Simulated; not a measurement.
The gradient vanishes at this geometry of H2Li2.

```xyz
4

Li     0.0000     0.0000    -2.5559
H      0.0000     0.0000    -0.9218
Li     0.0000     0.0000     0.8909
H      0.0000     0.0000     2.5868
```
Charge 0, spin multiplicity 1.

Problem. Minimum or saddle, according to MP2/6-31G, restricted, no frozen orbitals?

Solution. Minimum. Harmonic wavenumbers (cm⁻¹): 50, 50, 363, 393, 393, 1242, 1625. Another start of this set ends 18.4 kcal/mol lower at this level (planar, 4 bonds (2 H with 2 neighbours, 2 Li with 2 neighbours); D2h).
